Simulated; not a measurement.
Values are calculated unless marked as measured or tabulated.
Species: Th III. Configuration: [Rn] 5f1 6d1. Code: a radial shooting solver on a logarithmic mesh with Libxc functionals. Model: Dirac Kohn-Sham, PBE, spin-unpolarised, spherical densities, point nucleus; open shells fill j = l - 1/2 first.

Spin-orbit splittings of the eigenvalues, e(l+1/2) - e(l-1/2), with zeta = 2 splitting/(2l+1) and mean radii in bohr:

| shell | occ. | splitting (eV) | zeta (eV) | <r> j=l-1/2 | <r> j=l+1/2 |
|---|---|---|---|---|---|
| 2p | 6 | 3435 | 2290 | 0.04745 | 0.05741 |
| 3p | 6 | 786.8 | 524.5 | 0.1430 | 0.1610 |
| 3d | 10 | 161.4 | 64.54 | 0.1390 | 0.1443 |
| 4p | 6 | 202.8 | 135.2 | 0.3303 | 0.3663 |
| 4d | 10 | 37.48 | 14.99 | 0.3643 | 0.3753 |
| 4f | 14 | 9.552 | 2.729 | 0.3677 | 0.3732 |
| 5p | 6 | 46.33 | 30.89 | 0.7294 | 0.8089 |
| 5d | 10 | 6.776 | 2.710 | 0.9169 | 0.9459 |
| 5f | 1 | 0.5950 | 0.1700 | 1.644 | 1.693 |
| 6p | 6 | 7.497 | 4.998 | 1.742 | 1.966 |
| 6d | 1 | 0.5924 | 0.2369 | 2.825 | 2.928 |

The run behind this took 0.21 s of wall time on one thread (processor not recorded).
